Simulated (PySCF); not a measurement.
Here is a job for PySCF.
```python
from pyscf import gto, scf, dft

mol = gto.M(
    atom='''
F     1.458975    0.006116   -0.166701
Si   -0.016259   -0.011009    0.427829
F    -0.718422    1.262205   -0.217129
F    -0.715262   -1.251196   -0.281682
''',
    basis='6-31g',
    charge=0,
    spin=1,
    verbose=4,
)

mf = dft.UKS(mol)
mf.xc = 'blyp'
mf.kernel()
mf.analyze()
```

Task: What does this run give for the number of basis functions, dipole moment?

Result: 
The number of basis functions is 40 and the dipole moment is 2.07 D.

These values belong to the state on which the SCF converged, which isn't shown to be the lowest.
